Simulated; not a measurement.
Reactions of `CC(N)=O`.

Program: an electronic-structure code. Geometries: PBE0-D4/def2-TZVP. ΔE: electronic, gas phase. CCSD(T)/CBS adds triple-zeta CCSD(T) − MP2 to the extrapolated MP2 energy (def2 sets, frozen cores). This one scheme is used for every species. One conformer a species, not always the lowest.

| reaction | CCSD(T)/CBS(def2) (eV) |
| --- | --- |
| `CC(N)=O` + `O[Si](F)(Cl)Cl` → `CC(=O)O[Si](F)(Cl)Cl` + NH₃ | 0.20 |
| `CC(N)=O` + NH₃ → `NC(N)=O` + CH₄ | -0.28 |
| `CC(N)=O` + `CCCO` → `CCCOC` + `NC=O` | ? |
| `CC(N)=O` + ethylmethylamine → `CCN(C)C` + `NC=O` | ? |
| `CC(N)=O` + acetic acid → `CC(=O)OC(C)=O` + NH₃ | 0.51 |
| `CC(N)=O` + `F[SiH2]Cl` → `NC(=O)[SiH](F)Cl` + CH₄ | -0.12 |

Task: Fill in the missing values. (Estimate.)

Result: Computed: `CC(N)=O` + `CCCO` → `CCCOC` + `NC=O`: +0.66 eV; `CC(N)=O` + ethylmethylamine → `CCN(C)C` + `NC=O`: +0.45 eV.

Largest T1 diagnostic: 0.016, for `NC=O`.

Wall times of runs on species here: PBE0-D4/def2-TZVP vibrational analysis (14 runs), 1.7 s to 3.6 min each. They ran on 2 to 4 threads of various AMD EPYC and Arm Neoverse processors (where recorded), plus one NVIDIA H100 GPU for 3 of the runs. Some shared hosts and GPUs; development build.
